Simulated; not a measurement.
NiBr2(pzH)2 (C6H8Br2N4Ni). The state is a triplet with charge 0. Geometry PBE-D4/def2-SVP, basis def2-TZVP.

```
run  HOMO (eV)  LUMO (eV)
  A      -5.88      -3.73
  B      -5.35      -4.32
  C      -7.07      -2.30
  D      -5.29      -4.19
```

Single mean-field runs in def2-TZVP are fitted with def2-universal-jkfit. Another isomer (triplet) lies 0.07 eV lower at r2SCAN-D4/def2-TZVP; other spin states weren't run for this one.

HOMO and LUMO are taken over both spins.

**Question.** The runs used PBE, PBE0, r2SCAN, revPBE. Estimate which is which.

**Answer.** A r2SCAN (0 % exact exchange); B PBE (0 % exact exchange); C PBE0 (25 % exact exchange); D revPBE (0 % exact exchange). Exact exchange lowers occupied and raises empty levels; among semilocal functionals meta-GGAs tend to open the gap a little, and such runs are hard to tell apart. The gap grows from 1.03 eV (PBE) to 4.77 eV (PBE0).

Timing: 4 timed runs behind this (inputs of 21 atoms) needed 3.8 to 6 s of wall time each, on one NVIDIA H100 GPU, with 2 threads of AMD EPYC 7R13. The hosts and some GPUs were shared with other jobs. The program was a development build.
